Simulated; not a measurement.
All-electron atom: Cd IV in [Kr] 4d9 (the NIST ground configuration).

Method: scalar-relativistic Kohn-Sham, exchange-only PBE, spin-unpolarised, spherical densities, point nucleus; computed with a radial shooting solver on a logarithmic mesh with Libxc functionals.

Energy parts (hartree):
| part | energy |
|---|---|
| total | -5589.85143 |
| kinetic | 5819.17107 |
| electron-nucleus | -13461.46948 |
| Hartree | 2203.21840 |
| exchange | -150.77142 |

Orbitals (lengths in bohr, moments of r in powers of bohr):
| orbital | occ. | eigenvalue (hartree) | <r^2> |
|---|---|---|---|
| 1s | 2 | -976.1405 | 0.001250 |
| 2s | 2 | -146.0116 | 0.02043 |
| 2p | 6 | -131.1496 | 0.01611 |
| 3s | 2 | -28.24419 | 0.1469 |
| 3p | 6 | -23.37007 | 0.1481 |
| 3d | 10 | -15.74253 | 0.1333 |
| 4s | 2 | -5.14814 | 0.8678 |
| 4p | 6 | -3.70859 | 1.037 |
| 4d | 9 | -1.63716 | 1.718 |
| 5s | 0 | -1.16648 | 5.936 |
| 5p | 0 | -0.87809 | 8.134 |

The highest occupied level is 4d at -44.549 eV. Summed over all electrons, <r^2> = 26.07 bohr^2, which gives a Langevin (diamagnetic) susceptibility term of -20.7 x 10^-6 cm^3/mol.

Timing: the calculation behind this took 0.12 s (wall time) on one thread (processor not recorded).
